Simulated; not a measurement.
Reactions of CH$_{3}$Cl$_{3}$Sn, SMILES `[CH3][Sn]([Cl])([Cl])[Cl]`.

Isolated molecules relaxed with PBE0-D4/def2-TZVP; ΔE leaves out vibrations. CBS: MP2 limit from def2 TZ/QZ plus the TZ coupled-cluster correction, frozen cores. This one scheme is used for every species. Functionals use def2-TZVPP. B3LYP here is the variant with VWN-RPA as its local correlation; programs differ in this. Triplets are unrestricted, without spin–orbit coupling. Elements past krypton have def2 core potentials. For Sb, Sn outer-core shells are correlated without core-valence functions, which leaves a few kJ/mol of doubt a bond. Each species was taken in one conformer, which may not be the lowest.

```
                                                                                                     reaction  CCSD(T)/CBS(def2) (kJ/mol)
                                          `[CH3][Sn]([Cl])([Cl])[Cl]` + H–F → `[F][Sn]([Cl])([Cl])[Cl]` + CH₄                           ?
                                                          `[CH3][Sn]([Cl])([Cl])[Cl]` → Cl₂ + `[CH3][Sn][Cl]`                         388
                                     `[CH3][Sn]([Cl])([Cl])[Cl]` + `CBNC` → `CBN(C)C` + `[Cl][SnH]([Cl])[Cl]`                          79
`[CH3][Sn]([Cl])([Cl])[Cl]` + `CC[O][Sb]([SiH3])[Cl]` → `CC[O][Sn]([CH3])([Cl])[Cl]` + `[SiH3][Sb]([Cl])[Cl]`                           ?
`[CH3][Sn]([Cl])([Cl])[Cl]` + `[CH3][Al]([SiH3])[Cl]` → `[CH3][Sn]([CH3])([Cl])[Cl]` + `[SiH3][Al]([Cl])[Cl]`                         -73
                                       `[CH3][Sn]([Cl])([Cl])[Cl]` + CH₄ → `[CH3][Sn]([CH3])([Cl])[Cl]` + HCl                          96
                                      `[CH3][Sn]([Cl])([Cl])[Cl]` → `[CH2]` (triplet) + `[Cl][SnH]([Cl])[Cl]`                         488
                  `[CH3][Sn]([Cl])([Cl])[Cl]` + `FC(F)C(F)(F)F` → `F[C](F)(F)[Sn]([Cl])([Cl])[Cl]` + `CC(F)F`                           ?
                            `[CH3][Sn]([Cl])([Cl])[Cl]` + `CB(Cl)Cl` → `[Cl][Sn]([Cl])([Cl])[Cl]` + `CB(C)Cl`                          10
                    `[CH3][Sn]([Cl])([Cl])[Cl]` + `O[Si](O)(O)O` → `O[Si](O)(O)[O][Sn]([Cl])([Cl])[Cl]` + CH₄                         -39
```

Fill in the missing values. (Estimate.)

The calculation gave: `[CH3][Sn]([Cl])([Cl])[Cl]` + H–F → `[F][Sn]([Cl])([Cl])[Cl]` + CH₄: -34.9 kJ/mol; `[CH3][Sn]([Cl])([Cl])[Cl]` + `CC[O][Sb]([SiH3])[Cl]` → `CC[O][Sn]([CH3])([Cl])[Cl]` + `[SiH3][Sb]([Cl])[Cl]`: +3.4 kJ/mol; `[CH3][Sn]([Cl])([Cl])[Cl]` + `FC(F)C(F)(F)F` → `F[C](F)(F)[Sn]([Cl])([Cl])[Cl]` + `CC(F)F`: +45.6 kJ/mol.

Largest T1 diagnostic: 0.014, for `CC[O][Sb]([SiH3])[Cl]`.

Wall times of runs on species here (2 to 15 atoms): PBE0-D4/def2-TZVPP single point (25 runs), 0.15 to 11 s each on 2 to 5 threads, plus one NVIDIA H100 GPU for 5 of the runs; PBE0-D4/def2-TZVP relaxation (25 runs), 0.65 to 76 s each on 2 to 5 threads, plus one NVIDIA H100 GPU for 6 of the runs; CCSD(T)/def2-TZVPP single point (25 runs), 0.25 s to 4.1 min each on 2 to 5 threads, plus one NVIDIA H100 GPU for 8 of the runs; PBE0-D4/def2-TZVP vibrational analysis (24 runs), 1.2 s to 7 min each on 2 to 5 threads, plus one NVIDIA H100 GPU for 6 of the runs. They ran on various AMD EPYC, Arm Neoverse and Intel Xeon processors (where recorded). Some hosts and some GPUs were shared, so the times are rough. The program was a development build.
